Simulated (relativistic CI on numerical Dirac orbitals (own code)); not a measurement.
**Line list: Forbidden lines, Pa37+**

These numbers are calculated, not measured: Dirac-Coulomb-Breit CI, KLI orbitals optimised for each configuration, model QED, unscaled Slater integrals (own radial code, finite nucleus).

Configuration list (outside the closed core [Ar] 3d10 4p6): 4s²4d¹⁰4f⁸, 4s²4d⁹4f⁹, 4s²4d¹⁰4f⁷5s, 4s²4d⁸4f¹⁰, 4s²4d¹⁰4f⁶5s², 4s4d¹⁰4f⁹, 4s²4d¹⁰4f⁷6s, 4d¹⁰4f¹⁰, 4s²4d¹⁰4f⁷7s, 4s4d¹⁰4f⁷5s². Levels of other configurations are missing.

| λ vac (Å) | Lower | Upper | Type | A (s⁻¹) | gf | Branching (%) |
| --- | --- | --- | --- | --- | --- | --- |
| 606.76 | 4s²4d¹⁰4f⁸ ⁷F6 [1] | 4s²4d¹⁰4f⁸ ³H6 [22] | M1 | 2.22e+03 | 1.59e-06 | 8.6 |
| 706.11 | 4s²4d¹⁰4f⁸ ⁷F6 [1] | 4s²4d¹⁰4f⁸ ⁵G5 [18] | M1 | 9.41e+03 | 7.74e-06 | 57.5 |
| 733.37 | 4s²4d¹⁰4f⁸ ³P2 [3] | 4s²4d¹⁰4f⁸ ³P2 [31] | M1 | 8.57e+03 | 3.45e-06 | 57.8 |
| 757.13 | 4s²4d¹⁰4f⁸ ⁷F5 [4] | 4s²4d¹⁰4f⁸ ³G5 [34] | M1 | 3.61e+03 | 3.41e-06 | 46.3 |
| 786.04 | 4s²4d¹⁰4f⁸ ⁵D4 [2] | 4s²4d¹⁰4f⁸ ⁵G5 [18] | M1 | 6.35e+03 | 6.47e-06 | 38.8 |
| 791.12 | 4s²4d¹⁰4f⁸ ⁷F6 [1] | 4s²4d¹⁰4f⁸ ⁵H5 [12] | M1 | 9.99e+03 | 1.03e-05 | 76.5 |
| 835.50 | 4s²4d¹⁰4f⁸ ⁵D4 [2] | 4s²4d¹⁰4f⁸ ⁵G3 [14] | M1 | 5.25e+03 | 3.84e-06 | 53.9 |
| 872.56 | 4s²4d¹⁰4f⁸ ⁷F6 [1] | 4s²4d¹⁰4f⁸ ³I7 [11] | M1 | 5.11e+03 | 8.74e-06 | 88.5 |
| 892.57 | 4s²4d¹⁰4f⁸ ⁷F5 [4] | 4s²4d¹⁰4f⁸ ³H5 [27] | M1 | 1.32e+04 | 1.74e-05 | 57.2 |
| 998.41 | 4s²4d¹⁰4f⁸ ⁷F6 [7] | 4s²4d¹⁰4f⁸ ⁵G6 [29] | M1 | 5.68e+03 | 1.10e-05 | 69.4 |
| 1076.6 | 4s²4d¹⁰4f⁸ ⁷F6 [7] | 4s²4d¹⁰4f⁸ ³H5 [27] | M1 | 7.05e+03 | 1.35e-05 | 30.5 |
| 1128.2 | 4s²4d¹⁰4f⁸ ⁵D4 [2] | 4s²4d¹⁰4f⁸ ³H4 [9] | M1 | 1.45e+04 | 2.49e-05 | 97.1 |
| 1166.8 | 4s²4d¹⁰4f⁸ ⁷F6 [7] | 4s²4d¹⁰4f⁸ ³H6 [22] | M1 | 2.21e+04 | 5.87e-05 | 85.5 |
| 1254.6 | 4s²4d¹⁰4f⁸ ⁷F5 [4] | 4s²4d¹⁰4f⁸ ⁷F4 [16] | M1 | 2.50e+04 | 5.32e-05 | 82.6 |
| 1264.1 | 4s²4d¹⁰4f⁸ ⁷F6 [1] | 4s²4d¹⁰4f⁸ ⁷F6 [7] | M1 | 1.55e+04 | 4.83e-05 | 99.8 |
| 1295.4 | 4s²4d¹⁰4f⁸ ⁷F3 [5] | 4s²4d¹⁰4f⁸ ⁷F2 [20] | M1 | 2.05e+04 | 2.58e-05 | 85.3 |
| 1367.2 | 4s²4d¹⁰4f⁸ ³I7 [11] | 4s²4d¹⁰4f⁸ ⁵H7 [32] | M1 | 7.74e+03 | 3.25e-05 | 53.9 |
| 1494.8 | 4s²4d¹⁰4f⁸ ⁷F3 [5] | 4s²4d¹⁰4f⁸ ⁷F4 [16] | M1 | 4.68e+03 | 1.41e-05 | 15.4 |
| 1668.0 | 4s²4d¹⁰4f⁸ ⁷F6 [1] | 4s²4d¹⁰4f⁸ ⁷F5 [4] | M1 | 6.95e+03 | 3.19e-05 | 80.5 |
| 1713.5 | 4s²4d¹⁰4f⁸ ⁵D4 [2] | 4s²4d¹⁰4f⁸ ⁷F3 [5] | M1 | 9.26e+03 | 2.85e-05 | 93.7 |

Terms are leading LS components. Brackets give the number of a level in order of energy, since labels repeat. The list gives strong lines, with weight on those to low levels, among the lowest 400 of 9810 levels, so that lines to higher ones, which can be the strongest, are missing. Levels whose partners in the same complex of configurations lie outside the list can be far off, and so can their lines. Rates are taken at the computed energies, electric ones in the length gauge.

At this charge energies of transitions that change n are usually good to better than 1 %, and those within a shell (Δn = 0) to a few per cent. Terms inside the open d or f shell come out 10 to 20 % too wide with unscaled integrals.

LS names give the leading component of a level, which can be under half, so a name can repeat, a term be missing and a line seem to break the LS rules.

The run behind this needed 32 s of wall time on one thread (processor not recorded).
